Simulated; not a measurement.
Excited configurations of Lr79+: one electron is placed in a higher orbital outside [Ar] 3d5. The ground configuration is [Ar] 3d6. All-electron calculation, scalar-relativistic Kohn-Sham, PBE, spin-unpolarised, spherical densities, point nucleus. Program: a radial shooting solver on a logarithmic mesh with Libxc functionals. Excitation = E - E(ground); binding = E(ion) - E, where the ion is the core of charge +80; n* = 80/sqrt(2 binding) in atomic units. These energies are relativistic, and a one-electron ion of charge +80 with no core already has n* below n in this formula (scalar-relativistic equation, point nucleus: 4s 3.845, 4d 3.963, 6s 5.834, 6d 5.953, 6f 5.972, 7s 6.831, 7f 6.969). The quantum defect is therefore taken as that value minus n*, so that it holds no relativistic shift of the bare ion.

outer orbital  excitation (eV)  binding (eV)     n*  quantum defect  eigenvalue (eV)  <r> (bohr)
4s                      3816.6        7058.1  3.512           0.333          -7012.5      0.2319
6s                      7998.5        2876.2  5.502           0.332          -2860.0      0.5678
6d                      8309.6        2565.2  5.826           0.126          -2549.7      0.5991
6f                      8385.1        2489.6  5.914           0.058          -2472.9      0.5800
7s                      8812.2        2062.5  6.498           0.333          -2051.6      0.7917
7f                      9050.0        1824.8  6.908           0.061          -1813.7      0.8193

Estimate the row for 4d.

Answer. excitation (eV) 4955.1; binding (eV) 5919.6; n* 3.835; quantum defect 0.128; eigenvalue (eV) -5873.8; <r> (bohr) 0.2387. The Delta-SCF ionisation energy is 10874.7 eV (NIST Atomic Spectra Database: 10720 eV, theoretical). Self-interaction in the functional shifts the binding energies and quantum defects, so they are the method's values and not measured ones. Spin polarisation and multiplet splitting are left out, so open shells lie too high by an amount that depends on their filling. Spin-orbit splitting is averaged out at the scalar-relativistic level.

Beside tabulated values, note that spin-unpolarised runs miss the spin-polarisation part of the exchange energy of open shells, and scalar-relativistic runs lack spin-orbit coupling.

Timing: 9 timed runs behind this took 0.08 to 0.09 s of wall time each (median 0.09 s), on one thread (processor not recorded).
